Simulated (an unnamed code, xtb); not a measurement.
**Relative energy of two structures of C2H3BSi**

We compare X, a singlet given by its coordinates, with Y, a singlet given by its coordinates. Both are isolated molecules in the gas phase, relaxed with B3LYP-D3(BJ)/def2-SVP.

X (Å):

```csv
atom,x (Å),y (Å),z (Å)
C,-0.6205,-0.0747,0.8302
C,-0.1867,1.6080,0.8364
B,-0.4790,0.7906,-0.3844
Si,0.9396,0.4172,1.7104
H,-0.6728,0.8449,-1.5618
H,-1.4874,-0.6412,1.1902
H,-0.6723,2.5205,1.2018
```

Close contacts (Å): C1–B3 1.50, C1–Si4 1.86, C2–B3 1.50, C2–Si4 1.86, C1–H6 1.10, C2–H7 1.10, B3–H5 1.19.

Y (Å):

```xyz
7

C    -0.4096    0.5048   -0.1488
C     0.1257    1.5611    0.5923
B    -1.1688    0.1222    1.0732
Si   -1.5171    2.1001    1.2697
H    -1.2802   -0.8926    1.7014
H    -0.1452    0.1489   -1.1502
H     1.1657    1.9122    0.5781
```

Close contacts (Å): C1–C2 1.40, C1–B3 1.49, C2–Si4 1.86, B3–Si4 2.02, C1–H6 1.10, C2–H7 1.10, B3–H5 1.20.

Energies in hartree; the thermal terms are from B3LYP-D3(BJ)/def2-SVP harmonic frequencies (ideal gas, rigid rotor, one conformer each, 298.15 K, 1 atm) and include the zero-point energy:

```
                               X           Y
E, CCSD(T)/def2-TZVP  −391.608208  −391.602993
   zero-point energy     0.042799     0.043119
        H(298 K) − E     0.047887     0.048327
        G(298 K) − E     0.016454     0.016618
```

Question: Work out ΔE, ΔE₀, ΔH and ΔG for X → Y in kcal/mol (1 Eh = 627.51 kcal/mol) and the equilibrium ratio [Y]/[X].

Answer: 1. ΔE = −391.602993 − (−391.608208) = +0.005215 Eh = +3.27 kcal/mol.
2. ΔE₀ = ΔE + ΔZPE = +0.005215 + (+0.000320) Eh = +3.47 kcal/mol.
3. ΔH = ΔE + (+0.000440) Eh = +3.55 kcal/mol.
4. ΔG = ΔE + (+0.000164) Eh = +3.38 kcal/mol, so ΔS = (ΔH − ΔG)/T = +2.4 J/(mol K).
5. kT = 0.9442 mEh, so K = [Y]/[X] = exp(−ΔG/kT) = exp(−5.70) ≈ 0.0034.

Structure X is favoured at this temperature. An error of 1 kcal/mol in ΔG would change K by a factor of 5.4. Mirror images and further conformers aren't counted.

Other levels gave ΔE = +1.4 (B3LYP-D3(BJ)/def2-SVP); +4.2 (HF/def2-TZVP); +4.9 (MP2/def2-TZVP) kcal/mol. The correlated steps freeze 8 core orbitals. Programs: unnamed code.

Hardware: 12 runs behind this (inputs of 7 atoms), on one thread of AMD EPYC 7R43 (Zen 3). The unnamed code was a development build.
